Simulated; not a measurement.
A set of 12 reactions (ligand exchange), with CCSD(T)/CBS values in kJ/mol:

```json
{"reaction": "`CO[SiH](F)O[SiH3]` + `COB(C)O` → `COB(C)O[SiH3]` + `CO[SiH](O)F`", "ΔE": "16.1"}
{"reaction": "`OB(O)[Te]C(F)(F)F` + `FC(F)(F)[SeH]` → `OB(O)[Se]C(F)(F)F` + `FC(F)(F)[TeH]`", "ΔE": "-7.4"}
{"reaction": "`[CH3][GeH]([Cl])[I]` + CH₃SH → `C[S][GeH]([CH3])[Cl]` + HI", "ΔE": "41.6"}
{"reaction": "`FB(F)C(F)(F)F` + CH₃OH → `COB(F)F` + `FC(F)F`", "ΔE": "-165.8"}
{"reaction": "`F[SiH2]N[Si](F)(Cl)Cl` + HI → `F[SiH2]I` + `N[Si](F)(Cl)Cl`", "ΔE": "-13.7"}
{"reaction": "`F[CH2][GeH]1[CH2][O]1` + H–F → `[F][GeH]1[CH2][O]1` + `CF`", "ΔE": "-73.1"}
{"reaction": "`BO` + `BNC` → `BN(B)C` + H₂O", "ΔE": "41.8"}
{"reaction": "`[Cl][SnH2][Br]` + NH₃ → `[NH2][SnH2][Br]` + HCl", "ΔE": "93.8"}
{"reaction": "`[NH2][GaH][SiH3]` + HBr → `[NH2][GaH][Br]` + SiH₄", "ΔE": "-117.6"}
{"reaction": "`C=[N][SbH][SiH2]O` + `O[Si](O)(O)O` → `O[SiH2]O[Si](O)(O)O` + `C=[N][SbH2]`", "ΔE": "-112.4"}
{"reaction": "`N[SiH](Cl)[GeH3]` + H₂S → `N[SiH](S)Cl` + GeH₄", "ΔE": "-52.6"}
{"reaction": "`[CH3][In]([F])[O][SiH3]` + NH₃ → `[CH3][In]([NH2])[O][SiH3]` + H–F", "ΔE": "47.3"}
```

Computed with an electronic-structure code on PBE0-D4/def2-TZVP structures; ΔE is electronic, products minus reactants. CCSD(T)/CBS is the MP2 limit (def2-TZVPP, def2-QZVPP) plus CCSD(T) − MP2 in def2-TZVPP, frozen cores. This one scheme is used for every species. DFT in def2-TZVPP. B3LYP here is the variant with VWN-RPA as its local correlation; programs differ in this. Elements past krypton have def2 core potentials. For Br, Ga, Ge, I, In, Sb, Se, Sn, Te outer-core shells are correlated without core-valence functions, which leaves a few kJ/mol of doubt a bond. Scalar relativity is left out up to krypton. One conformer a species, not always the lowest.

Q: Give the mean, mean absolute and largest difference (level minus CCSD(T)/CBS, kJ/mol) for: PBE-D4, r2SCAN-D4, ωB97X-V, ωB97M-V, B2PLYP, PBE, r2SCAN, PBE0, B3LYP, HF/def2-TZVPP, MP2/def2-TZVPP, SCS-MP2/def2-TZVPP, MP2/def2-QZVPP, MP2/CBS(def2). (Estimate.)

A: The calculation gave: 
```csv
level,mean,mean absolute,largest
PBE-D4,5.2,6.9,19.8
r2SCAN-D4,0.9,4.0,12.0
ωB97X-V,0.0,4.1,-12.3
ωB97M-V,-0.2,3.8,-8.2
B2PLYP,-0.5,4.6,-13.1
PBE,5.3,7.8,19.5
r2SCAN,0.9,4.3,13.2
PBE0,2.5,4.9,11.0
B3LYP,1.6,5.4,16.6
HF/def2-TZVPP,-5.4,15.0,-32.6
MP2/def2-TZVPP,-3.0,3.4,-10.0
SCS-MP2/def2-TZVPP,-3.0,4.9,-11.2
MP2/def2-QZVPP,-2.4,3.0,-9.1
MP2/CBS(def2),-1.8,3.8,-8.7
```

The largest T1 diagnostic in the set is 0.015, for `C=[N][SbH2]` (customary mark 0.02).

CCSD(T)/CBS is a level of theory with its own doubt, and the functionals carry their triple-zeta basis error, so these figures describe this set and don't rank the functionals.

Wall-clock times of runs on species here (2 to 15 atoms): PBE-D4/def2-TZVPP single point (45 runs), 0.2 to 15 s each on 2 to 4 threads, plus one NVIDIA H100 GPU for 7 of the runs; B97M-V/def2-TZVPP single point (38 runs), 0.45 to 24 s each on 2 to 4 threads, plus one NVIDIA H100 GPU for 2 of the runs; CCSD(T)/def2-QZVPP single point (17 runs), 0.75 s to 5.9 min each on 2 to 4 threads, plus one NVIDIA H100 GPU for 3 of the runs; PBE0-D4/def2-TZVP vibrational analysis (38 runs), 0.8 s to 4.1 min each on 2 to 4 threads, plus one NVIDIA H100 GPU for 4 of the runs. They ran on various AMD EPYC, Arm Neoverse and Intel Xeon processors (where recorded). Some hosts and some GPUs were shared, and the program was a development build.
